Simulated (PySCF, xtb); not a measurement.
CH8FN3Si, SMILES N[Si](N)(N)CF. Other conformers were not sampled.

Harmonic wavenumbers (cm⁻¹) from GFN2-xTB (xtb) at its own minimum, in rising order: 41, 118, 166, 188, 194, 202, 231, 243, 253, 340, 542, 576, 585, 658, 738, 782, 796, 812, 864, 920, 957, 1022, 1209, 1285, 1454, 1516, 1519, 1527, 2974, 2981, 3472, 3473, 3486, 3506, 3508, 3519.

Q: What does PBE-D3(BJ)/def2-SVP (PySCF 2.14.0) give at its own minimum? (The exact figures need the calculation; the answer reports its results.)

A: 63, 137, 183, 224, 248, 267, 279, 302, 361, 386, 391, 419, 463, 630, 700, 746, 765, 803, 838, 893, 918, 1012, 1189, 1254, 1395, 1479, 1485, 1494, 2938, 2998, 3480, 3481, 3489, 3575, 3585, 3590. Paired by order, the mean absolute difference is 46 cm⁻¹ and the zero-point energies are 66.7 and 66.4 kcal/mol.
